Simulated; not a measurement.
Results of a calculation; reference values are marked as such.
Pu II, 93 electrons, occupied as [Rn] 5f6 7s1.

Level of theory: Dirac Kohn-Sham, BLYP, spin-unpolarised, spherical densities, point nucleus; open shells fill j = l - 1/2 first (a radial shooting solver on a logarithmic mesh with Libxc functionals).

Energy parts (hartree):
part                       energy
total                 -29693.2574
kinetic                36903.8933
electron-nucleus      -77121.5447
Hartree                11024.1410
exchange-correlation    -499.7471

Orbitals (lengths in bohr, moments of r in powers of bohr; <r^-3> diverges for s and p1/2; r(max) is where P^2 peaks; r(90%) holds 90 % of the orbital's charge):
orbital  occ.  eigenvalue (hartree)    r(max)  r(90%)  <r^-3>
1s1/2       2             -4487.755  0.007793  0.0245       -
2s1/2       2             -845.0673   0.04692  0.0866       -
2p1/2       2             -815.1802   0.03330  0.0749       -
2p3/2       4             -658.4031   0.04250  0.0888   38220
3s1/2       2             -214.8611    0.1326   0.210       -
3p1/2       2             -201.3276    0.1226   0.202       -
3p3/2       4             -164.9960    0.1409   0.229    9570
3d3/2       4             -143.8494    0.1081   0.204    1707
3d5/2       6             -136.5736    0.1129   0.211    1297
4s1/2       2             -55.51142    0.2948   0.443       -
4p1/2       2             -49.38578    0.2907   0.445       -
4p3/2       4             -39.80999    0.3258   0.497    2554
4d3/2       4             -30.14238    0.3132   0.503   429.5
4d5/2       6             -28.39524    0.3232   0.519   317.3
4f5/2       6             -15.67443    0.2735   0.523   79.37
4f7/2       8             -15.21068    0.2778   0.530   74.07
5s1/2       2             -12.52962    0.6092   0.903       -
5p1/2       2             -10.11601    0.6257   0.945       -
5p3/2       4              -7.78975    0.6981    1.06   617.5
5d3/2       4              -4.27519    0.7505    1.21   86.42
5d5/2       6              -3.93032    0.7741    1.25   62.80
6s1/2       2              -2.00204     1.296    2.02       -
6p1/2       2              -1.31081     1.416    2.31       -
6p3/2       4              -0.94960     1.623    2.70   90.12
7s1/2       1              -0.32829     3.316    5.46       -
5f5/2       6              -0.29450    0.9868    2.34   6.720
5f7/2       0              -0.25776     1.008    2.47   5.988

The highest occupied level is 5f5/2 at -8.014 eV. The density falls to 0.001 e/bohr^3 at r = 4.59 bohr. Summed over all electrons, <r^2> = 74.31 bohr^2, which gives a Langevin (diamagnetic) susceptibility term of -58.9 x 10^-6 cm^3/mol. For comparison, the ionisation energy in NIST's Atomic Spectra Database is 11.5 eV (semi-empirical). In exact Kohn-Sham theory the highest level is minus the ionisation energy, but local and semilocal functionals leave it too shallow, through self-interaction and a potential that decays too fast; potentials with the right tail come closer.

Beside tabulated values, note that spin-unpolarised runs miss the spin-polarisation part of the exchange energy of open shells.

Cost: the calculation behind this took 0.24 s of wall time on one thread (processor not recorded).
